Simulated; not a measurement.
Molecule: C6H11 (charge -1, singlet). It need not be the lowest isomer of its formula. Whether it binds its extra electron was not tested at this geometry. 
Coordinates optimised at B3LYP-D3(BJ)/def2-TZVP:
```
C
C 1 1.3477
C 2 1.5129 1 119.58
H 3 1.0989 2 110.14 1 -124.79
H 3 1.0991 4 104.84 2 118.02
H 3 1.1165 4 106.20 5 112.04
C 1 1.5198 2 119.20 3 -178.05
H 7 1.0925 1 106.94 2 -15.90
H 7 1.1046 8 107.70 1 119.41
C 1 1.5272 2 128.57 3 1.29
H 10 1.0917 1 112.18 2 1.71
H 10 1.1002 11 106.88 6 120.80
H 10 1.1017 11 107.34 12 112.97
C 7 1.5365 8 108.88 9 117.05
H 14 1.0933 7 109.26 8 59.74
H 14 1.0943 15 107.69 7 -121.43
H 14 1.0976 15 108.36 16 -115.94
```
Charge -1, spin multiplicity 1.

Total electronic energies in hartree. Cores are frozen in the correlated levels unless marked. Spin-orbit coupling is left out. No relativistic terms. CBS(X,Y): correlation extrapolated as X^-3; Hartree-Fock from the larger set. [CCSD(T)-MP2]/basis is that difference in the basis named.

```json
[
 {"level": "HF/6-31G", "program": "unnamed code", "energy (Eh)": "-233.38665"},
 {"level": "SVWN5/def2-TZVPD", "program": "unnamed code", "energy (Eh)": "-233.04854"},
 {"level": "r2SCAN-D4/def2-TZVPD", "program": "unnamed code + dftd4", "energy (Eh)": "-235.12123"},
 {"level": "PBE0-D3(BJ)/def2-TZVPD", "program": "unnamed code + dftd3", "energy (Eh)": "…"},
 {"level": "BHLYP/def2-TZVPD", "program": "unnamed code", "energy (Eh)": "-235.10792"},
 {"level": "HSE06-D3(BJ)/def2-TZVPD", "program": "unnamed code + dftd3", "energy (Eh)": "-234.96604"},
 {"level": "HSE06/def2-TZVPD", "program": "unnamed code", "energy (Eh)": "-234.95761"},
 {"level": "CAM-B3LYP-D4/def2-TZVPD", "program": "unnamed code + dftd4", "energy (Eh)": "-235.13918"},
 {"level": "B2GP-PLYP-D4/def2-TZVPD", "program": "unnamed code + dftd4", "energy (Eh)": "-234.98992"},
 {"level": "PBE-QIDH/def2-TZVPD", "program": "unnamed code", "energy (Eh)": "-234.92980"},
 {"level": "MP2/STO-3G", "program": "unnamed code", "energy (Eh)": "-230.88231"},
 {"level": "MP2/cc-pVDZ", "program": "unnamed code", "energy (Eh)": "-234.36853"},
 {"level": "MP2/cc-pwCVTZ", "program": "unnamed code", "energy (Eh)": "-234.64329"},
 {"level": "MP2/cc-pVQZ", "program": "unnamed code", "energy (Eh)": "-234.71176"},
 {"level": "RI-MP2/aug-cc-pVQZ", "program": "unnamed code", "energy (Eh)": "-234.72375"},
 {"level": "SCS-MP2/6-31G", "program": "unnamed code", "energy (Eh)": "-233.94081"},
 {"level": "SCS-MP2/aug-cc-pVDZ", "program": "unnamed code", "energy (Eh)": "-234.42621"},
 {"level": "CCSD/6-31G*", "program": "unnamed code", "energy (Eh)": "-234.33593"},
 {"level": "CCSD/aug-cc-pVDZ", "program": "unnamed code", "energy (Eh)": "-234.50212"},
 {"level": "CCSD/aug-cc-pVTZ", "program": "unnamed code", "energy (Eh)": "-234.70887"},
 {"level": "CCSD(T)/STO-3G", "program": "unnamed code", "energy (Eh)": "-230.98088"},
 {"level": "CCSD(T)/cc-pVDZ", "program": "unnamed code", "energy (Eh)": "-234.47522"},
 {"level": "RI-MP2/CBS(aug-cc-pVTZ,aug-cc-pVQZ)+[CCSD(T)-MP2]/aug-cc-pVTZ", "program": "unnamed code", "energy (Eh)": "-234.8685"}
]
```

Problem. Fill in the missing entries.

Solution. 
- PBE0-D3(BJ)/def2-TZVPD, energy (Eh): -234.98378
